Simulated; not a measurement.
Values are calculated unless marked as measured or tabulated.
The osmium ion Os2+, 74 electrons, occupied as [Kr] 4d10 4f14 5s2 5p5.75 5d6 6d0.25 (fractional occupations, a model configuration).

Level of theory: scalar-relativistic Kohn-Sham, PBE, spin-polarised, spherical densities, point nucleus; open shells are filled with parallel spins first (spin-orbit coupling, left out, can overturn this in heavy ions) (a radial shooting solver on a logarithmic mesh with Libxc functionals).

Energy parts (hartree):
part                       energy
total                 -17252.4315
kinetic                19126.9042
electron-nucleus      -42710.3666
Hartree                 6668.7686
exchange-correlation    -337.7377

Orbitals (lengths in bohr, moments of r in powers of bohr; <r^-3> diverges for s and p1/2; r(max) is where P^2 peaks; r(90%) holds 90 % of the orbital's charge):
[
 {"orbital": "1s up", "occ.": "1", "eigenvalue (hartree)": "-2715.801", "r(90%)": "0.0323", "<r^2>": "0.0004332", "r(max)": "0.01102", "<r^-3>": "-"},
 {"orbital": "1s down", "occ.": "1", "eigenvalue (hartree)": "-2715.800", "r(90%)": "0.0323", "<r^2>": "0.0004332", "r(max)": "0.01102", "<r^-3>": "-"},
 {"orbital": "2s up", "occ.": "1", "eigenvalue (hartree)": "-473.5707", "r(90%)": "0.116", "<r^2>": "0.006639", "r(max)": "0.06338", "<r^-3>": "-"},
 {"orbital": "2s down", "occ.": "1", "eigenvalue (hartree)": "-473.5614", "r(90%)": "0.116", "<r^2>": "0.006639", "r(max)": "0.06338", "<r^-3>": "-"},
 {"orbital": "2p up", "occ.": "3", "eigenvalue (hartree)": "-412.4010", "r(90%)": "0.110", "<r^2>": "0.005532", "r(max)": "0.05219", "<r^-3>": "21900"},
 {"orbital": "2p down", "occ.": "3", "eigenvalue (hartree)": "-412.3932", "r(90%)": "0.110", "<r^2>": "0.005532", "r(max)": "0.05219", "<r^-3>": "21900"},
 {"orbital": "3s up", "occ.": "1", "eigenvalue (hartree)": "-110.7563", "r(90%)": "0.284", "<r^2>": "0.04298", "r(max)": "0.1787", "<r^-3>": "-"},
 {"orbital": "3s down", "occ.": "1", "eigenvalue (hartree)": "-110.7528", "r(90%)": "0.284", "<r^2>": "0.04297", "r(max)": "0.1787", "<r^-3>": "-"},
 {"orbital": "3p up", "occ.": "3", "eigenvalue (hartree)": "-92.79914", "r(90%)": "0.291", "<r^2>": "0.04388", "r(max)": "0.1774", "<r^-3>": "4936"},
 {"orbital": "3p down", "occ.": "3", "eigenvalue (hartree)": "-92.79522", "r(90%)": "0.291", "<r^2>": "0.04388", "r(max)": "0.1774", "<r^-3>": "4936"},
 {"orbital": "3d up", "occ.": "5", "eigenvalue (hartree)": "-72.75690", "r(90%)": "0.273", "<r^2>": "0.03637", "r(max)": "0.1444", "<r^-3>": "625.9"},
 {"orbital": "3d down", "occ.": "5", "eigenvalue (hartree)": "-72.75016", "r(90%)": "0.273", "<r^2>": "0.03637", "r(max)": "0.1445", "<r^-3>": "625.8"},
 {"orbital": "4s up", "occ.": "1", "eigenvalue (hartree)": "-23.94309", "r(90%)": "0.619", "<r^2>": "0.2104", "r(max)": "0.4047", "<r^-3>": "-"},
 {"orbital": "4s down", "occ.": "1", "eigenvalue (hartree)": "-23.93375", "r(90%)": "0.619", "<r^2>": "0.2104", "r(max)": "0.4048", "<r^-3>": "-"},
 {"orbital": "4p up", "occ.": "3", "eigenvalue (hartree)": "-18.05422", "r(90%)": "0.667", "<r^2>": "0.2400", "r(max)": "0.4251", "<r^-3>": "1163"},
 {"orbital": "4p down", "occ.": "3", "eigenvalue (hartree)": "-18.04545", "r(90%)": "0.667", "<r^2>": "0.2399", "r(max)": "0.4252", "<r^-3>": "1162"},
 {"orbital": "4d up", "occ.": "5", "eigenvalue (hartree)": "-10.74811", "r(90%)": "0.732", "<r^2>": "0.2769", "r(max)": "0.4346", "<r^-3>": "127.2"},
 {"orbital": "4d down", "occ.": "5", "eigenvalue (hartree)": "-10.73777", "r(90%)": "0.731", "<r^2>": "0.2765", "r(max)": "0.4346", "<r^-3>": "127.3"},
 {"orbital": "4f up", "occ.": "7", "eigenvalue (hartree)": "-2.63335", "r(90%)": "0.912", "<r^2>": "0.3841", "r(max)": "0.4057", "<r^-3>": "22.89"},
 {"orbital": "4f down", "occ.": "7", "eigenvalue (hartree)": "-2.61524", "r(90%)": "0.904", "<r^2>": "0.3783", "r(max)": "0.4056", "<r^-3>": "23.03"},
 {"orbital": "5s up", "occ.": "1", "eigenvalue (hartree)": "-4.10969", "r(90%)": "1.44", "<r^2>": "1.140", "r(max)": "0.9150", "<r^-3>": "-"},
 {"orbital": "5s down", "occ.": "1", "eigenvalue (hartree)": "-4.03062", "r(90%)": "1.43", "<r^2>": "1.126", "r(max)": "0.9109", "<r^-3>": "-"},
 {"orbital": "5p up", "occ.": "3", "eigenvalue (hartree)": "-2.61892", "r(90%)": "1.70", "<r^2>": "1.543", "r(max)": "1.033", "<r^-3>": "179.0"},
 {"orbital": "5p down", "occ.": "2.75", "eigenvalue (hartree)": "-2.51953", "r(90%)": "1.69", "<r^2>": "1.524", "r(max)": "1.026", "<r^-3>": "183.6"},
 {"orbital": "5d up", "occ.": "5", "eigenvalue (hartree)": "-0.95095", "r(90%)": "2.53", "<r^2>": "3.200", "r(max)": "1.340", "<r^-3>": "10.56"},
 {"orbital": "5d down", "occ.": "1", "eigenvalue (hartree)": "-0.83869", "r(90%)": "2.61", "<r^2>": "3.336", "r(max)": "1.332", "<r^-3>": "10.48"},
 {"orbital": "5f up", "occ.": "0", "eigenvalue (hartree)": "-0.19256", "r(90%)": "8.99", "<r^2>": "40.93", "r(max)": "5.229", "<r^-3>": "0.04771"},
 {"orbital": "6s up", "occ.": "0", "eigenvalue (hartree)": "-0.83297", "r(90%)": "3.69", "<r^2>": "7.362", "r(max)": "2.277", "<r^-3>": "-"},
 {"orbital": "6s down", "occ.": "0", "eigenvalue (hartree)": "-0.75728", "r(90%)": "3.80", "<r^2>": "7.774", "r(max)": "2.327", "<r^-3>": "-"},
 {"orbital": "6p up", "occ.": "0", "eigenvalue (hartree)": "-0.55601", "r(90%)": "4.69", "<r^2>": "11.74", "r(max)": "2.847", "<r^-3>": "20.86"},
 {"orbital": "6p down", "occ.": "0", "eigenvalue (hartree)": "-0.50034", "r(90%)": "4.81", "<r^2>": "12.36", "r(max)": "2.924", "<r^-3>": "18.59"},
 {"orbital": "6d up", "occ.": "0.25", "eigenvalue (hartree)": "-0.28659", "r(90%)": "7.44", "<r^2>": "29.46", "r(max)": "4.559", "<r^-3>": "1.114"}
]

The highest occupied level is 6d up at -7.799 eV. The configuration is held as typed, so some empty levels lie below it. The density falls to 0.001 e/bohr^3 at r = 3.73 bohr.

Time and hardware: the calculation behind this took 0.34 s on one thread (processor not recorded).
